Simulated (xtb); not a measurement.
xtb input (GFN1-xTB):

```bash
xtb mol.xyz --gfn 1 --sp --chrg -1 --uhf 0
```
mol.xyz:
```
17

C     -2.67638851    -0.66815493    -0.33848528
C     -1.46826120     0.04972244     0.25989300
C     -0.19620114    -0.06175568    -0.56633806
C      1.04087390     0.47501431     0.22864020
C      2.29018034     0.35586680    -0.69314593
O      1.20106381    -0.12174615     1.40433802
H     -2.47371594    -1.73753657    -0.45408812
H     -3.56860072    -0.56624322     0.29036767
H     -2.92587197    -0.27788499    -1.33148924
H     -1.22426598    -0.34978886     1.24808990
H     -1.70953412     1.11101196     0.40397911
H     -0.31539770     0.46560103    -1.52680895
H     -0.00316860    -1.12111823    -0.78853870
H      0.84927038     1.60040647     0.29152175
H      3.15465602     0.77766502    -0.17304697
H      2.16973216     0.87226964    -1.65815333
H      2.49716548    -0.70457063    -0.87992087
```

Output:

```
-----------------------------------------------------------
     |                   =====================                   |
     |                           x T B                           |
     |                   =====================                   |
     |                         S. Grimme                         |
     |          Mulliken Center for Theoretical Chemistry        |
     |                    University of Bonn                     |
      -----------------------------------------------------------

   xtb is free software: you can redistribute it and/or modify it under
   the terms of the GNU Lesser General Public License as published by
   the Free Software Foundation, either version 3 of the License, or
   (at your option) any later version.

   xtb is distributed in the hope that it will be useful,
   but WITHOUT ANY WARRANTY; without even the implied warranty of
   MERCHANTABILITY or FITNESS FOR A PARTICULAR PURPOSE.  See the
   GNU Lesser General Public License for more details.

   Cite this work as:
   * C. Bannwarth, E. Caldeweyher, S. Ehlert, A. Hansen, P. Pracht,
     J. Seibert, S. Spicher, S. Grimme, WIREs Comput. Mol. Sci., 2020, 11,
     e01493. DOI: 10.1002/wcms.1493

   for GFN2-xTB:
   * C. Bannwarth, S. Ehlert and S. Grimme., J. Chem. Theory Comput., 2019,
     15, 1652-1671. DOI: 10.1021/acs.jctc.8b01176
   for GFN1-xTB:
   * S. Grimme, C. Bannwarth, P. Shushkov, J. Chem. Theory Comput., 2017,
     13, 1989-2009. DOI: 10.1021/acs.jctc.7b00118
   for GFN0-xTB:
   * P. Pracht, E. Caldeweyher, S. Ehlert, S. Grimme, ChemRxiv, 2019, preprint.
     DOI: 10.26434/chemrxiv.8326202.v1
   for GFN-FF:
   * S. Spicher and S. Grimme, Angew. Chem. Int. Ed., 2020, 59, 15665-15673.
     DOI: 10.1002/anie.202004239

   for ALPB and GBSA implicit solvation:
   * S. Ehlert, M. Stahn, S. Spicher, S. Grimme, J. Chem. Theory Comput.,
     2021, 17, 4250-4261. DOI: 10.1021/acs.jctc.1c00471

   for ddCOSMO and CPCM-X implicit solvation:
   * M. Stahn, S. Ehlert, S. Grimme, J. Phys. Chem. A,
     2023, XX, XXXX-XXXX. DOI: 10.1021/acs.jpca.3c04382

   for DFT-D4:
   * E. Caldeweyher, C. Bannwarth and S. Grimme, J. Chem. Phys., 2017,
     147, 034112. DOI: 10.1063/1.4993215
   * E. Caldeweyher, S. Ehlert, A. Hansen, H. Neugebauer, S. Spicher,
     C. Bannwarth and S. Grimme, J. Chem. Phys., 2019, 150, 154122.
     DOI: 10.1063/1.5090222
   * E. Caldeweyher, J.-M. Mewes, S. Ehlert and S. Grimme, Phys. Chem. Chem. Phys.
     2020, 22, 8499-8512. DOI: 10.1039/D0CP00502A

   for sTDA-xTB:
   * S. Grimme and C. Bannwarth, J. Chem. Phys., 2016, 145, 054103.
     DOI: 10.1063/1.4959605

   in the mass-spec context:
   * V. Asgeirsson, C. Bauer and S. Grimme, Chem. Sci., 2017, 8, 4879.
[...]
         :: halogen bond corr.         0.000000000000 Eh    ::
         :: add. restraining           0.000000000000 Eh    ::
         :: total charge              -1.000000000000 e     ::
         :::::::::::::::::::::::::::::::::::::::::::::::::::::

           -------------------------------------------------
          |                Property Printout                |
           -------------------------------------------------

    * Orbital Energies and Occupations

         #    Occupation            Energy/Eh            Energy/eV
      -------------------------------------------------------------
         1        2.0000           -0.4994742             -13.5914
       ...           ...                  ...                  ...
         7        2.0000           -0.3924305             -10.6786
         8        2.0000           -0.3756712             -10.2225
         9        2.0000           -0.3556359              -9.6773
        10        2.0000           -0.3493415              -9.5061
        11        2.0000           -0.3364370              -9.1549
        12        2.0000           -0.3342255              -9.0947
        13        2.0000           -0.3095581              -8.4235
        14        2.0000           -0.3007097              -8.1827
        15        2.0000           -0.2851735              -7.7600
        16        2.0000           -0.2791163              -7.5951
        17        2.0000           -0.2442492              -6.6464
        18        2.0000           -0.1471131              -4.0032
        19        2.0000           -0.1410417              -3.8379 (HOMO)
        20                          0.0043668               0.1188 (LUMO)
        21                          0.0479382               1.3045
        22                          0.0587781               1.5994
        23                          0.0615407               1.6746
        24                          0.0786707               2.1407
        25                          0.0868349               2.3629
        26                          0.0998361               2.7167
        27                          0.1210988               3.2953
        28                          0.1282079               3.4887
        29                          0.1383527               3.7648
        30                          0.1450191               3.9462
       ...                                ...                  ...
        46                          0.6292992              17.1241
      -------------------------------------------------------------
                  HL-Gap            0.1454084 Eh            3.9568 eV
             Fermi-level           -0.0683375 Eh           -1.8596 eV

  Mulliken/CM5 charges         n(s)   n(p)   n(d)
     1C    -0.08721 -0.23665   1.007  3.080  0.000
     2C    -0.02728 -0.13818   1.020  3.007  0.000
     3C    -0.07745 -0.18253   1.042  3.036  0.000
     4C     0.29203  0.26000   0.987  2.721  0.000
     5C    -0.11897 -0.26318   1.023  3.096  0.000
     6O    -0.83544 -0.89020   1.752  5.083  0.000
     7H     0.00803  0.05926   0.992  0.000  0.000
     8H    -0.00600  0.04433   1.006  0.000  0.000
     9H    -0.00189  0.04907   1.002  0.000  0.000
    10H     0.03360  0.09352   0.966  0.000  0.000
    11H    -0.00687  0.04806   1.007  0.000  0.000
    12H    -0.03251  0.02194   1.033  0.000  0.000
    13H    -0.00475  0.05268   1.005  0.000  0.000
    14H    -0.08649 -0.02638   1.086  0.000  0.000
    15H    -0.00646  0.04677   1.006  0.000  0.000
    16H    -0.03481  0.01570   1.035  0.000  0.000
    17H    -0.00754  0.04577   1.008  0.000  0.000

Wiberg/Mayer (AO) data.
largest (>0.10) Wiberg bond orders for each atom

 ---------------------------------------------------------------------------
     #   Z sym  total        # sym  WBO       # sym  WBO       # sym  WBO
 ---------------------------------------------------------------------------
     1   6 C    3.992 --     2 C    1.011     8 H    0.989     9 H    0.989
                             7 H    0.988
     2   6 C    3.989 --     1 C    1.011     3 C    1.008    11 H    0.980
                            10 H    0.970
     3   6 C    3.972 --     2 C    1.008    12 H    0.980    13 H    0.977
                             4 C    0.915
     4   6 C    3.972 --     6 O    1.166     5 C    0.937    14 H    0.933
                             3 C    0.915
     5   6 C    3.976 --    16 H    0.989    15 H    0.987    17 H    0.987
                             4 C    0.937
     6   8 O    1.463 --     4 C    1.166
     7   1 H    1.012 --     1 C    0.988
     8   1 H    1.011 --     1 C    0.989
     9   1 H    1.012 --     1 C    0.989
    10   1 H    1.040 --     2 C    0.970
    11   1 H    1.012 --     2 C    0.980
    12   1 H    1.012 --     3 C    0.980
    13   1 H    1.021 --     3 C    0.977
    14   1 H    1.018 --     4 C    0.933
    15   1 H    1.030 --     5 C    0.987
    16   1 H    1.013 --     5 C    0.989
    17   1 H    1.026 --     5 C    0.987
 ---------------------------------------------------------------------------

Topologies differ in total number of bonds
Writing topology from bond orders to xtbtopo.mol

 dipole moment from electron density (au)
     X       Y       Z
  -1.9089   0.2377  -2.1565  total (Debye):    7.345

           -------------------------------------------------
          | TOTAL ENERGY              -21.412618739728 Eh   |
          | GRADIENT NORM               0.035455154829 Eh/α |
          | HOMO-LUMO GAP               3.956765217572 eV   |
           -------------------------------------------------

------------------------------------------------------------------------
------------------------------------------------------------------------
 total:
Note: The following floating-point exceptions are signalling: IEEE_DENORMAL
normal termination of xtb
 SCF:
```
